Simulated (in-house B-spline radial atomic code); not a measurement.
Whole-atom quantities along the 73-electron series, configuration 1s2 2s2 2p6 3s2 3p6 3d10 4s2 4p6 4d10 4f14 5s2 5p6 5d3/2(4) 5d5/2(1). Breit and QED terms are first order and not part of the total energy; the density at the nucleus is averaged over the nuclear charge. Computed with a radial B-spline atomic code at the basis-set limit: Dirac-Hartree-Fock, jj configuration that fills j = l - 1/2 first, finite nuclei.

| ion | Z | E/Z² (Eh) | Σ<r²> (bohr²) | n(0)/Z³ (bohr⁻³) | Lamb diamagnetic shielding (ppm) | repulsion over attraction | Breit energy (eV) | self-energy (eV) | vacuum polarisation (eV) |
| --- | --- | --- | --- | --- | --- | --- | --- | --- | --- |
| Re2+ | 75 | -2.9701 | 41.741 | 3.3572 | 9882.47 | 0.14773 | 480.82 | 401.34 | -73.383 |
| Os3+ | 76 | -2.9898 | 36.623 | 3.4866 | 10087.8 | 0.14662 | 503.65 | 422.5 | -78.365 |
| Ir4+ | 77 | -3.0095 | 32.86 | 3.6357 | 10294.9 | 0.14545 | 527.3 | 444.59 | -83.674 |
| Pt5+ | 78 | -3.0291 | 29.889 | 3.7845 | 10503.6 | 0.14422 | 551.77 | 467.66 | -89.303 |
| Au6+ | 79 | -3.0487 | 27.443 | 3.9451 | 10714.4 | 0.14296 | 577.08 | 491.76 | -95.288 |
| Hg7+ | 80 | -3.0682 | 25.374 | 4.1093 | 10927.3 | 0.14167 | 603.27 | 516.93 | -101.64 |
| Tl8+ | 81 | -3.0876 | 23.59 | 4.2878 | 11142.4 | 0.14035 | 630.35 | 543.22 | -108.39 |
| Pb9+ | 82 | -3.107 | 22.028 | 4.4715 | 11360 | 0.13901 | 658.34 | 570.67 | -115.57 |
| Bi10+ | 83 | -3.1264 | 20.646 | 4.6673 | 11580.1 | 0.13766 | 687.27 | 599.33 | -123.19 |
| Po11+ | 84 | -3.1457 | 19.412 | 4.8654 | 11802.8 | 0.13629 | 717.16 | 629.26 | -131.27 |
| At12+ | 85 | -3.165 | 18.302 | 5.1022 | 12028.5 | 0.13492 | 748.06 | 660.49 | -139.92 |
| Rn13+ | 86 | ? | ? | ? | ? | ? | ? | ? | ? |
| Fr14+ | 87 | -3.2036 | 16.383 | 5.5224 | 12488.1 | 0.13216 | 812.87 | 727.11 | -158.69 |
| Ra15+ | 88 | -3.2229 | 15.547 | 5.7749 | 12722.9 | 0.13077 | 846.88 | 762.67 | -169.03 |
| Ac16+ | 89 | -3.2422 | 14.779 | 6.085 | 12961.4 | 0.12937 | 882.02 | 799.83 | -180.14 |
| Th17+ | 90 | -3.2615 | 14.072 | 6.3175 | 13202.7 | 0.12798 | 918.23 | 838.63 | -191.71 |
| Pa18+ | 91 | ? | ? | ? | ? | ? | ? | ? | ? |
| U19+ | 92 | -3.3002 | 12.811 | 6.9188 | 13697.2 | 0.1252 | 994.24 | 921.6 | -217.38 |
| Np20+ | 93 | ? | ? | ? | ? | ? | ? | ? | ? |
| Pu21+ | 94 | -3.3391 | 11.722 | 7.6183 | 14208.4 | 0.12241 | 1075.21 | 1012.46 | -246.55 |

**Question.** Fill in the row of Rn13+.

**Answer.** E/Z² (Eh): -3.1843; Σ<r²> (bohr²): 17.297; n(0)/Z³ (bohr⁻³): 5.2735; Lamb diamagnetic shielding (ppm): 12256.5; repulsion over attraction: 0.13354; Breit energy (eV): 779.92; self-energy (eV): 693.07; vacuum polarisation (eV): -148.95.

**Question.** Fill in the row of Pa18+.

**Answer.** E/Z² (Eh): -3.2809; Σ<r²> (bohr²): 13.418; n(0)/Z³ (bohr⁻³): 6.6872; Lamb diamagnetic shielding (ppm): 13448.8; repulsion over attraction: 0.12658; Breit energy (eV): 955.69; self-energy (eV): 879.21; vacuum polarisation (eV): -204.36.

**Question.** Fill in the row of Np20+.

**Answer.** E/Z² (Eh): -3.3197; Σ<r²> (bohr²): 12.247; n(0)/Z³ (bohr⁻³): 7.355; Lamb diamagnetic shielding (ppm): 13951.7; repulsion over attraction: 0.12379; Breit energy (eV): 1034.16; self-energy (eV): 966.03; vacuum polarisation (eV): -231.79.

**Question.** With what power of Z does the column «Breit energy (eV)» change over this range?

**Answer.** A fit of the logarithm of its size against log Z from Z = 75 to 94 has slope 3.56.

Cost: 20 timed runs behind this took 0.95 to 1.7 s of wall time each (median 1.3 s), on one thread (processor not recorded).
